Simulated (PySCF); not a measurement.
A side-by-side comparison of computed properties.

First species: C5H9F3P2.
InChI=1S/C5H9F3P2/c6-5(7,8)10(3-9)4-1-2-4/h4H,1-3,9H2

Second species: C₄H₁₂GeSi.
InChI=1S/C4H12GeSi/c6-4-5-2-1-3-5/h5H,1-4H2,6H3

Levels: B3LYP/def2-SVPD for dipole moment, HOMO energy, LUMO energy, HOMO–LUMO gap, static isotropic polarisability and electronic spatial extent ⟨r²⟩ about the centre of nuclear charge; TDDFT B3LYP/def2-SVPD for lowest singlet excitation; TDA B3LYP/def2-SVPD for lowest triplet excitation (Tamm–Dancoff); ΔSCF B3LYP/def2-SVPD for vertical ionisation energy; PBE0-D3(BJ)/def2-SVP for rotational constant A and rotational constant C. Geometries: PBE0-D3(BJ)/def2-SVP. Each species is one conformer at its optimised geometry, gas phase, non-relativistic unless stated. Electronic properties by PySCF.

Dipoles, sizes and rotational constants follow the conformer. The torsions of the flexible species, by atom-mapped SMILES:
- `[F:1][C:2]([F:3])([F:4])[P:5]([CH2:6][PH2:7])[CH:8]1[CH2:9][CH2:10]1`: F1–C2–P5–C6 66°, C2–P5–C6–P7 170°, C2–P5–C8–C9 154°, H–P7–C6–P5 -53°, H–P7–C6–P5 41°
- `[SiH3:1][CH2:2][GeH:3]1[CH2:4][CH2:5][CH2:6]1`: Si1–C2–Ge3–C4 156°

Values for the first species:

- Dipole moment: 2.20 D
- HOMO energy: -7.23 eV
- LUMO energy: -0.26 eV
- HOMO–LUMO gap: 6.97 eV
- Lowest singlet excitation: 6.12 eV
- Lowest triplet excitation (Tamm–Dancoff): 5.31 eV
- Static isotropic polarisability: 112.5 au
- Vertical ionisation energy: 9.17 eV
- Electronic spatial extent ⟨r²⟩ about the centre of nuclear charge: 2106 bohr²
- Rotational constant A: 1.172 GHz
- Rotational constant C: 0.522 GHz

(1) Estimate the same properties for the second species, and the change in each.

Results:

(1) 
```csv
property,first,second,second less first
dipole moment,2.20 D,0.88 D,-1.32 D
HOMO energy,-7.23 eV,-7.36 eV,-0.13 eV
LUMO energy,-0.26 eV,0.12 eV,+0.38 eV
HOMO–LUMO gap,6.97 eV,7.48 eV,+0.51 eV
lowest singlet excitation,6.12 eV,6.60 eV,+0.48 eV
lowest triplet excitation (Tamm–Dancoff),5.31 eV,6.12 eV,+0.81 eV
static isotropic polarisability,112.5 au,107.5 au,-5.0 au
vertical ionisation energy,9.17 eV,9.28 eV,+0.11 eV
electronic spatial extent ⟨r²⟩ about the centre of nuclear charge,2106 bohr²,1329 bohr²,-777 bohr²
rotational constant A,1.172 GHz,4.806 GHz,+3.634 GHz
rotational constant C,0.522 GHz,0.941 GHz,+0.419 GHz
```

On the first: The ΔSCF ionisation energy exceeds −ε(HOMO) by 1.94 eV with B3LYP. In wavenumbers S1 is 49400 cm⁻¹ (1 eV = 8065.54 cm⁻¹).

On the second: The ΔSCF ionisation energy exceeds −ε(HOMO) by 1.92 eV with B3LYP. The dipole matches unit charges of opposite sign 0.18 Å apart (1 e·Å = 4.8032 D). The calculation is non-relativistic and has no spin–orbit coupling, an omission that weighs most on germanium.

Wall times with 18 to 19 atoms in the input: PBE0-D3(BJ)/def2-SVP geometry optimisation (2 runs), 2.2 to 2.7 min each; TDDFT B3LYP/def2-SVPD (2 runs), 3.7 to 9.5 min each. They ran on one thread of Arm Neoverse N1 or Intel Xeon 6975P-C. This isn't a like-for-like benchmark. The hosts were shared with other jobs, which can slow a run.
